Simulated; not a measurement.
```yaml
crystal:
  periodic: [true, true, true]
  atoms:
    - {symbol: Li, position_ang: [-2.132423, -0.142497, -0.834720]}
    - {symbol: Li, position_ang: [0.486596, 1.523099, 1.645177]}
    - {symbol: Li, position_ang: [1.642523, -1.388464, -0.801498]}
    - {symbol: Se, position_ang: [0.003314, 0.007852, -0.008959]}
basis:
  gaussian: {orbitals: pcseg-2, fitting: {mean_field: cc-pVTZ-jkfit}}
total_charge: 1
hamiltonian: {xc: {name: PBE}, dispersion: d4}
output: {forces: true}
```

```sh
$ dft run in.yaml --threads 4 --pin off --events-out ev --progress --plain --max-ram 3916MiB
```

Shortened log:

```
Error: YAML parse error: error: line 2 column 3: crystal: missing field `lattice` (a structure is typed as `lattice` and `atoms`, a molecule's as `atoms` in Å alone, or read from a run's directory, `checkpoint`)
 --> <input>:2:3
1 | crystal:
2 |   periodic: [true, true, true]
3 |   atoms:
4 |     - {symbol: Li, position_ang: [-2.132423, -0.142497, -0.834720]}
```

In this input the species is marked periodic without a cell. The program refused the input.

The run behind this (4 atoms in its input) lasted 0.05 s of wall time on 4 threads of Arm Neoverse V2. The host was shared with other jobs. The program was a development build.
